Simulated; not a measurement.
Consider the ligand exchange at a W–O bond: `C[O][W](=[S])(=[S])[Cl]` + NH₃ → `[NH2][W](=[S])(=[S])[Cl]` + CH₃OH.

Isolated molecules relaxed with PBE0-D4/def2-TZVP; ΔE leaves out vibrations. CBS: MP2 limit from def2 TZ/QZ plus the TZ coupled-cluster correction, frozen cores. This one scheme is used for every species. Functionals use def2-TZVPP. HSE06 is defined as in plane-wave codes. Elements past krypton have def2 core potentials. For W outer-core shells are correlated without core-valence functions, which leaves a few kJ/mol of doubt a bond. Each species was taken in one conformer, which may not be the lowest.

Task: Is it downhill or uphill in electronic energy at CCSD(T)/CBS, and by how much? (An estimate is asked.)

Result: Computed: Uphill: ΔE = +29.4 kJ/mol.

Task: What do these levels give: r2SCAN-D4, CAM-B3LYP-D4, B2PLYP, PBE-QIDH, revPBE, r2SCAN, r2SCAN0, HSE06, MP2/def2-SVP, CCSD(T)/def2-SVP, SCS-MP2/def2-QZVPP, MP2/CBS(def2)? (An estimate is asked.)

Result: The calculation gave: r2SCAN-D4 37.2, CAM-B3LYP-D4 35.3, B2PLYP 35.4, PBE-QIDH 30.0, revPBE 32.6, r2SCAN 36.4, r2SCAN0 31.2, HSE06 28.4, MP2/def2-SVP 34.9, CCSD(T)/def2-SVP 33.5, SCS-MP2/def2-QZVPP 30.8, MP2/CBS(def2) 30.4 kJ/mol.

Largest T1 diagnostic among the species: 0.022, so the coupled-cluster value is less sure than usual.

Leaving LDA and LC-ωPBE aside and taking each functional with its dispersion term where it has one, the values, not all of them listed here, spread over 10.4 kJ/mol, from PBE-QIDH to B97M-V. From r2SCAN to r2SCAN0 (25 % exact exchange), in def2-TZVPP and without D4, ΔE moves by −5.2 kJ/mol. At CCSD(T), def2-SVP lies +4.1 kJ/mol from the extrapolated value and def2-TZVPP +2.3 kJ/mol.

Wall-clock times of runs on species here (4 to 9 atoms): PBE0-D4/def2-TZVPP single point (4 runs), 0.46 to 6.5 s each; CCSD(T)/def2-SVP single point (4 runs), 0.51 to 23 s each; PBE0-D4/def2-TZVP relaxation (4 runs), 2.4 to 74 s each; CCSD(T)/def2-TZVPP single point (4 runs), 1.6 s to 11 min each. They ran on 2 to 4 threads of AMD EPYC 7R13 or Arm Neoverse V2 (where recorded). Some hosts were shared, so the times are rough. The program was a development build.
